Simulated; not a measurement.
Values are calculated unless marked as measured or tabulated.
Ionisation ladder of curium, from Cm XXIII to Cm XLIV. Each ion is in the ground configuration listed by NIST, and IE = E(next ion) - E(this ion). Code: a radial shooting solver on a logarithmic mesh with Libxc functionals. Model: non-relativistic Kohn-Sham, LDA (Slater exchange, Perdew-Wang correlation), spin-unpolarised, spherical densities, point nucleus; relativity is left out, which matters for an element this heavy.

| species | configuration | E (hartree) | IE, Delta-SCF (eV) | <r> HOMO (bohr) | IE, NIST (eV) | kind | error (eV) |
|---|---|---|---|---|---|---|---|
| Cm XXIII | [Xe] 4f14 5d6 | -28216.4457 | 590.36 | 0.726 | 580 | theory | +10.4 |
| Cm XXIV | [Xe] 4f14 5d5 | -28194.7506 | 621.64 | 0.720 | 611 | theory | +10.6 |
| Cm XXV | [Xe] 4f14 5d4 | -28171.9058 | 653.30 | 0.713 | 657 | theory | -3.7 |
| Cm XXVI | [Xe] 4f14 5d3 | -28147.8974 | 685.33 | 0.707 | 689 | theory | -3.7 |
| Cm XXVII | [Xe] 4f14 5d2 | -28122.7120 | 717.72 | 0.701 | 723 | theory | -5.3 |
| Cm XXVIII | [Xe] 4f14 5d1 | -28096.3365 | 750.45 | 0.695 | 755 | theory | -4.6 |
| Cm XXIX | [Xe] 4f14 | -28068.7581 | 892.41 | 0.663 | 910 | theory | -17.6 |
| Cm XXX | [Kr] 4d10 4f14 5s2 5p5 | -28035.9625 | 927.01 | 0.659 | 950 | theory | -23.0 |
| Cm XXXI | [Kr] 4d10 4f14 5s2 5p4 | -28001.8955 | 961.84 | 0.655 | 990 | theory | -28.2 |
| Cm XXXII | [Kr] 4d10 4f14 5s2 5p3 | -27966.5485 | 996.88 | 0.650 | 1030 | theory | -33.1 |
| Cm XXXIII | [Kr] 4d10 4f14 5s2 5p2 | -27929.9138 | 1032.1 | 0.646 | 1140 | theory | -107.9 |
| Cm XXXIV | [Kr] 4d10 4f14 5s2 5p1 | -27891.9853 | 1067.4 | 0.642 | 1180 | theory | -112.6 |
| Cm XXXV | [Kr] 4d10 4f14 5s2 | -27852.7593 | 1164.5 | 0.628 | 1300 | theory | -135.5 |
| Cm XXXVI | [Kr] 4d10 4f14 5s1 | -27809.9643 | 1200.0 | 0.625 | 1340 | theory | -140.0 |
| Cm XXXVII | [Kr] 4d10 4f14 | -27765.8645 | 1616.2 | 0.310 | 1480 | theory | +136.2 |
| Cm XXXVIII | [Kr] 4d10 4f13 | -27706.4715 | 1686.3 | 0.307 | 1560 | theory | +126.3 |
| Cm XXXIX | [Kr] 4d10 4f12 | -27644.5000 | 1757.6 | 0.304 | 1650 | theory | +107.6 |
| Cm XL | [Kr] 4d10 4f11 | -27579.9110 | 1829.8 | 0.301 | 1730 | theory | +99.8 |
| Cm XLI | [Kr] 4d10 4f10 | -27512.6662 | 1903.1 | 0.298 | 1810 | theory | +93.1 |
| Cm XLII | [Kr] 4d10 4f9 | -27442.7273 | 1977.5 | 0.296 | 1890 | theory | +87.5 |
| Cm XLIII | [Kr] 4d10 4f8 | -27370.0565 | 2052.8 | 0.293 | 1980 | theory | +72.8 |
| Cm XLIV | [Kr] 4d10 4f7 | -27294.6164 | 2129.2 | 0.290 | 2060 | theory | +69.2 |

Reference values: NIST Atomic Spectra Database (exp. = measured, semi-emp. = semi-empirical, theory = theoretical value adopted there). The ionisation energy per charge of the ion left behind rises most, in proportion, at Cm XXXVII ([Kr] 4d10 4f14), from 33.334 to 43.680 eV. Relativity is left out here, which matters for elements this heavy. Spin polarisation and multiplet splitting are left out, so open shells lie too high by an amount that depends on their filling.

Beside tabulated values, note that spin-unpolarised runs miss the spin-polarisation part of the exchange energy of open shells.

Cost: 23 timed runs behind this took 0.08 to 0.11 s of wall time each (median 0.1 s), on one thread (processor not recorded).
